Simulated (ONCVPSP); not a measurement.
**Logarithmic derivatives: plutonium, ONCV**

```
Element                 : Pu
Generator               : ONCVPSP 4.0.1
Type                    : optimised norm-conserving Vanderbilt (ONCV)
Functional              : PBEsol
Relativity              : fully relativistic
Frozen core             : [Xe] 4f14 5d10
Valence charge          : 16
Reference configuration : 5f6 6s2 6p6 7s1.5 7p0.5
Partial waves           : 6s+7s: rc 2.45 bohr, ncon 4, nbas 9, qcut 5.2 1/bohr, 2 projectors; 6p+7p: rc 3.40 bohr, ncon 4, nbas 9, qcut 4.6 1/bohr, 2 projectors; d scattering state at 0.02 Ha: rc 3.15 bohr, ncon 4, nbas 7, qcut 3.4 1/bohr, 3 projectors, debl 1.3 Ha; 5f: rc 1.30 bohr, ncon 4, nbas 9, qcut 8.9 1/bohr, 3 projectors, debl 0.7 Ha
Local potential         : polynomial inside 0.85 bohr (lpopt 5, dvloc0 0 Ha)
Core correction         : polynomial model core, fcfact 0.2
```

Open shells are filled in proportion to 2j + 1.

In the d channel the program set the typed energies aside and used 0.050, 1.350, 2.650 Ha (j = l + 1/2; the other j can differ).

The phase is arctan(r·R′/R) of the radial function R(r), unwrapped; energies in Ha, scanned from -3 to 5 Ha. A pole is an energy at which the radial function vanishes at the test radius. The pseudo phase is shifted by a multiple of π to meet the all-electron one at the reference energy, and phase errors are pseudo minus all-electron; the curves can meet again beyond the range given. Levels narrower than the energy grid can be missing from the lists of poles. Where the grid stepped over a known ghost or core level, its pole and its step of π were put in at the level’s energy.

For each channel, where are the poles, and over which energies does the pseudopotential scatter like the atom?

| channel | radius (bohr) | reference energy (Ha) | poles, all-electron | poles, pseudo | unbroken range about the reference energy with phases within 0.05 rad | phase error 1 Ha above the reference energy (rad) |
| --- | --- | --- | --- | --- | --- | --- |
| s | 2.48 | -0.16 | -1.69, 2.72 | -1.69, 1.50, 2.92 | below 1.4 | -0.011 |
| p3/2 | 3.45 | -0.04 | -0.71, 1.37, 4.51 | -0.71, 1.33, 2.96 | below 1.9 | -0.003 |
| p1/2 | 3.45 | -0.06 | -1.11, 1.02, 3.98 | -1.11, 1.01, 3.55 | below 1.9 | -0.001 |
| d5/2 | 3.19 | 0.05 | 0.37, 2.95 | -1.34, 0.37, 2.95 | -1.3 to 4.5 | -0.000 |
| d3/2 | 3.19 | 0.05 | 0.30, 2.84 | 0.30, 2.84 | below 4.4 | -0.000 |
| f7/2 | 1.32 | -0.08 | 2.25 | 2.25 | the whole range | -0.000 |
| f5/2 | 1.32 | -0.12 | 2.12 | 2.12 | the whole range | -0.000 |

Note: ghosts flagged at negative energy: s at -561.0 eV, p3/2 at -309.1 eV, d5/2 at -36.5 eV, p1/2 at -223.9 eV; GHOST(+) flagged for d3/2 at 9.8 eV, s at 41.2 eV, f7/2 at 146.0 eV, f5/2 at 178.8 eV. A true bound ghost makes a file unfit for plane-wave use.

Phases in the p1/2 channel:

```csv
E (Ha),all-electron,pseudo
-2.98,1.428,1.428
-2.54,1.412,1.412
-2.10,1.390,1.390
-1.66,1.352,1.352
-1.22,1.157,1.157
-0.78,-1.873,-1.873
-0.34,-2.186,-2.186
0.10,-3.899,-3.899
0.54,-4.547,-4.548
0.98,-4.703,-4.704
1.42,-4.811,-4.816
1.86,-5.013,-5.053
2.30,-6.804,-7.175
2.74,-7.639,-7.695
3.18,-7.763,-7.801
3.62,-7.820,-7.864
4.06,-7.861,-7.946
4.50,-7.901,-8.452
4.94,-7.958,-10.818
```

The phases are scanned on a grid, which can step over a narrow ghost, so a range of agreement may be shorter than given.

Run time: the ONCVPSP run behind this needed 22 s (wall time) on one thread (processor not recorded).
